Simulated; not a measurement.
Values are calculated unless marked as measured or tabulated.
All-electron atom: Ir II in [Xe] 4f14 5d7 6s1 (the NIST ground configuration).

Level of theory: scalar-relativistic Kohn-Sham, AM05, spin-polarised, spherical densities, finite nucleus; open shells are filled with parallel spins first (spin-orbit coupling, left out, can overturn this in heavy ions); Fermi nuclear charge, rms radius 5.4032 fm (a radial shooting solver on a logarithmic mesh with Libxc functionals).

Energy parts (Ry):
part                       energy
total                 -35628.3423
kinetic                39584.0702
electron-nucleus      -88365.4173
Hartree                13825.5115
exchange-correlation    -672.5066

Orbitals (lengths in bohr, moments of r in powers of bohr; <r^-3> diverges for s and p1/2):
| orbital | occ. | eigenvalue (Ry) | <r> | <r^-3> |
|---|---|---|---|---|
| 1s up | 1 | -5589.581 | 0.01745 | - |
| 1s down | 1 | -5589.579 | 0.01745 | - |
| 2s up | 1 | -978.4813 | 0.07366 | - |
| 2s down | 1 | -978.4677 | 0.07366 | - |
| 2p up | 3 | -850.6403 | 0.06626 | 23020 |
| 2p down | 3 | -850.6289 | 0.06626 | 23020 |
| 3s up | 1 | -229.2896 | 0.1906 | - |
| 3s down | 1 | -229.2827 | 0.1906 | - |
| 3p up | 3 | -191.8928 | 0.1914 | 5212 |
| 3p down | 3 | -191.8854 | 0.1914 | 5212 |
| 3d up | 5 | -150.6150 | 0.1733 | 657.2 |
| 3d down | 5 | -150.6044 | 0.1733 | 657.2 |
| 4s up | 1 | -49.33753 | 0.4236 | - |
| 4s down | 1 | -49.32365 | 0.4236 | - |
| 4p up | 3 | -37.06378 | 0.4508 | 1239 |
| 4p down | 3 | -37.05000 | 0.4508 | 1239 |
| 4d up | 5 | -21.97259 | 0.4787 | 135.4 |
| 4d down | 5 | -21.95615 | 0.4785 | 135.4 |
| 4f up | 7 | -5.18939 | 0.5361 | 24.98 |
| 4f down | 7 | -5.16403 | 0.5344 | 25.06 |
| 5s up | 1 | -7.85027 | 0.9794 | - |
| 5s down | 1 | -7.75068 | 0.9757 | - |
| 5p up | 3 | -4.68427 | 1.136 | 197.8 |
| 5p down | 3 | -4.55798 | 1.130 | 201.1 |
| 5d up | 5 | -1.19261 | 1.666 | 11.07 |
| 5d down | 2 | -1.02626 | 1.670 | 11.30 |
| 6s up | 1 | -1.05388 | 2.650 | - |
| 6s down | 0 | -0.90400 | 2.764 | - |
| 6p up | 0 | -0.55892 | 3.511 | 16.54 |
| 6p down | 0 | -0.46645 | 3.840 | 12.49 |

The highest occupied level is 5d down at -13.963 eV. The spin density at the nucleus is 127.4 e/bohr^3 (1s 0.2, 2s -1.1, 3s -0.1, 4s 1.0, 5s -13.7, 6s 141.0). Summed over all electrons, <r^2> = 51.93 bohr^2, which gives a Langevin (diamagnetic) susceptibility term of -41.1 x 10^-6 cm^3/mol.

Timing: the run behind this needed 0.35 s (wall time) on one thread (processor not recorded).
